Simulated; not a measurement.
Harmonic frequencies (cm⁻¹) at PBE0-D4/def2-TZVP from the program: 94, 171, 343, 402, 514, 609, 666, 671, 774, 878, 1092, 1234, 1378, 1663, 1934, 1954, 3523, 3699.

Each molecule was computed in one conformer, which needn't be the lowest.

Task: Which molecule is it?
A. `N=[C](O)[AlH2]`
B. `[NH2][Al]1[CH2][O]1`
C. `N=[CH][AlH][OH]`
D. `C1[NH][AlH][O]1`

Result: A.

Wall times of runs on species here: PBE0-D4/def2-TZVP vibrational analysis (4 runs), 54 to 99 s each. They ran on 2 to 4 threads of Arm Neoverse V1 or Arm Neoverse V2 (where recorded). Some shared hosts; development build.
